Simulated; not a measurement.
`C[SiH2]C=C(F)F` and `F/C=C\C=C(F)F` differ in one atom or group.

PBE0-D4/def2-TZVP geometries, multiplicity 1. Each molecule was computed in one conformer, which needn't be the lowest.

```csv
property,`C[SiH2]C=C(F)F`
size of the dipole moment (PBE/def2-TZVPP) / D,0.82
HOMO–LUMO gap (B3LYP/def2-TZVPP) / eV,6.99
HOMO energy (B3LYP/def2-TZVPP) / eV,-7.47
LUMO energy (PBE/def2-TZVPP) / eV,-1.16
size of the dipole moment (ωB97M-V/def2-TZVPP) / D,0.91
LUMO energy (PBE0/def2-TZVPP) / eV,-0.23
```

(1) Give the same properties after the change, and the shifts. (An estimate is asked.)

Answers

(1) The program gave:
```csv
property,`F/C=C\C=C(F)F`,shift
size of the dipole moment (PBE/def2-TZVPP) / D,0.96,0.14
HOMO–LUMO gap (B3LYP/def2-TZVPP) / eV,5.59,-1.40
HOMO energy (B3LYP/def2-TZVPP) / eV,-6.53,0.94
LUMO energy (PBE/def2-TZVPP) / eV,-1.58,-0.42
size of the dipole moment (ωB97M-V/def2-TZVPP) / D,1.13,0.22
LUMO energy (PBE0/def2-TZVPP) / eV,-0.69,-0.46
```

With PBE0 the HOMO rises by 0.97 eV and the LUMO falls by 0.46 eV, so the gap narrows by about 1.43 eV. PBE moves the HOMO by 0.85 eV and ωB97M-V by 1.11 eV. Dipoles are sizes alone; their direction can turn.

B3LYP here is the variant with VWN-RPA as its local correlation; programs differ in this.

Positive LUMOs are unbound, so they and the gaps depend on the basis.

Wall-clock times of runs on species here (10 to 12 atoms): PBE0-D4/def2-TZVPP single point (2 runs), 3 to 6 s each; B97M-V/def2-TZVPP single point, 9.5 s; wB97M-V/def2-TZVPP single point (2 runs), 17 to 22 s each; PBE0-D4/def2-TZVP relaxation (2 runs), 24 to 45 s each; PBE0-D4/def2-TZVP vibrational analysis, 3 min. They ran on 4 threads of Arm Neoverse N1 or Arm Neoverse V1. The hosts were shared with other jobs. The program was a development build.
